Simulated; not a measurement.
Compare A (`C[SiH2][NH][AlH2]`) with its isomer B (`[NH2][AlH][CH2][SiH3]`).

Isolated molecules relaxed with PBE0-D4/def2-TZVP; ΔE leaves out vibrations. CCSD(T)/CBS adds triple-zeta CCSD(T) − MP2 to the extrapolated MP2 energy (def2 sets, frozen cores). Functionals use def2-TZVPP. B3LYP here is the variant with VWN-RPA as its local correlation; programs differ in this. One conformer a species, not always the lowest.

Problem. Which is lower in electronic energy at CCSD(T)/CBS, and by how much? (Estimate.)

Solution. The program gave: A, by 43.9 kJ/mol.

Problem. Give E(B) − E(A) in kJ/mol with PBE-D4, HF/def2-TZVPP, MP2/def2-TZVPP, CCSD/def2-TZVPP, ωB97M-V, B3LYP, PBE0-D4. (Estimate.)

Solution. The program gave: PBE-D4 36.5, HF/def2-TZVPP 56.6, MP2/def2-TZVPP 45.7, CCSD/def2-TZVPP 46.1, ωB97M-V 43.6, B3LYP 44.8, PBE0-D4 39.5. None reverses the order clearly.

Largest T1 diagnostic: 0.011.

From PBE to PBE0 (25 % exact exchange), in def2-TZVPP and without D4, E(B) − E(A) moves by +3.1 kJ/mol. In def2-TZVPP, CCSD(T) changes the Hartree–Fock value by −11.8 kJ/mol (the triples alone add −1.3 kJ/mol) and MP2 changes it by −10.9 kJ/mol.

Wall-clock times of runs on species here (12 atoms): PBE-D4/def2-TZVPP single point (2 runs), 2.5 to 3.1 s each; B97M-V/def2-TZVPP single point, 6 s; PBE0-D4/def2-TZVP relaxation (2 runs), 21 s to 1.9 min each; PBE0-D4/def2-TZVP vibrational analysis, 2.4 min. They ran on 4 threads of Arm Neoverse V1 or virtual AMD Turin. The hosts were shared, and the program was a development build.
